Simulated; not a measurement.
A set of 12 reactions (hydrogenolysis), with CCSD(T)/CBS values in kJ/mol:

```tsv
reaction	ΔE
`CCC#CCCC` + H₂ → `CC#CCC` + `CC`	-57.5
`CCC#CCCC` + H₂ → `CCC#CCC` + CH₄	-65.6
`S=CB(S)Cl` + H₂ → `SBCl` + `C=S`	-10.9
`C[Si](F)(Cl)Br` + H₂ → `C[SiH](F)Cl` + HBr	80.1
`[CH3][In]([Cl])[Cl]` + H₂ → `[CH3][InH][Cl]` + HCl	104.0
`ClC[SiH2][GaH2]` + H₂ → `C[SiH2][GaH2]` + HCl	-80.2
`O=C(O)C(=O)O` + H₂ → `O=CO` + `O=CO`	-61.3
`CCC#CCCC` + H₂ → `CC#CCCC` + CH₄	-68.1
`O/C=C\Cl` + H₂ → `C=CCl` + H₂O	-78.7
`BC([SiH3])S[SiH3]` + H₂ → `BC[SiH3]` + `[SiH3]S`	-76.7
`O=C(O)C[SiH3]` + H₂ → `O=CO` + `C[SiH3]`	-37.3
`O=C(O)C[SiH3]` + H₂ → `CC(=O)O` + SiH₄	-27.4
```

Isolated molecules relaxed with PBE0-D4/def2-TZVP; ΔE leaves out vibrations. CCSD(T)/CBS is the MP2 limit (def2-TZVPP, def2-QZVPP) plus CCSD(T) − MP2 in def2-TZVPP, frozen cores. This one scheme is used for every species. DFT in def2-TZVPP. B3LYP here is the variant with VWN-RPA as its local correlation; programs differ in this. Elements past krypton have def2 core potentials. For Br, Ga, In outer-core shells are correlated without core-valence functions, which leaves a few kJ/mol of doubt a bond. Scalar relativity is left out up to krypton. Each species was taken in one conformer, which may not be the lowest. Close contacts that the SMILES don't draw, and that count in the energies: Ga···Cl 2.76 Å in `ClC[SiH2][GaH2]`.

Q: Give the mean, mean absolute and largest difference (level minus CCSD(T)/CBS, kJ/mol) for: PBE-D4, B3LYP-D4, ωB97X-V, B2PLYP, PBE0, MP2/def2-TZVPP, SCS-MP2/def2-TZVPP, CCSD/def2-TZVPP, CCSD(T)/def2-TZVPP, HF/def2-QZVPP, MP2/def2-QZVPP, SCS-MP2/def2-QZVPP, HF/CBS(def2), MP2/CBS(def2). (Best estimate.)

A: Computed: 
```tsv
level	mean	mean absolute	largest
PBE-D4	3.7	5.0	20.2
B3LYP-D4	-1.4	3.7	11.1
ωB97X-V	-1.5	4.0	11.7
B2PLYP	-6.8	7.7	-12.6
PBE0	-6.4	8.1	-12.2
MP2/def2-TZVPP	3.3	3.3	7.8
SCS-MP2/def2-TZVPP	-2.1	2.3	-4.7
CCSD/def2-TZVPP	-7.9	7.9	-13.7
CCSD(T)/def2-TZVPP	-2.6	3.0	-7.4
HF/def2-QZVPP	-23.9	23.9	-42.1
MP2/def2-QZVPP	4.7	4.7	9.1
SCS-MP2/def2-QZVPP	-0.9	1.3	-2.9
HF/CBS(def2)	-23.9	23.9	-42.1
MP2/CBS(def2)	5.8	5.8	11.7
```

The largest T1 diagnostic in the set is 0.016, for `C=S` (customary mark 0.02).

CCSD(T)/CBS is a level of theory with its own doubt, and the functionals carry their triple-zeta basis error, so these figures describe this set and don't rank the functionals.

Wall times of runs on species here (2 to 19 atoms): PBE-D4/def2-TZVPP single point (30 runs), 0.1 to 8.5 s each on 2 to 4 threads, plus one NVIDIA H100 GPU for 3 of the runs; wB97X-V/def2-TZVPP single point (30 runs), 0.15 to 15 s each on 2 to 4 threads, plus one NVIDIA H100 GPU for 3 of the runs; MP2/def2-QZVPP single point (18 runs), 5.5 to 43 s each on 2 to 4 threads, plus one NVIDIA H100 GPU for 3 of the runs; PBE0-D4/def2-TZVP vibrational analysis (27 runs), 0.15 s to 3.6 min each on 2 to 4 threads, plus one NVIDIA H100 GPU for 2 of the runs. They ran on various AMD EPYC, Arm Neoverse and Intel Xeon processors (where recorded). Some hosts and some GPUs were shared, and the program was a development build.
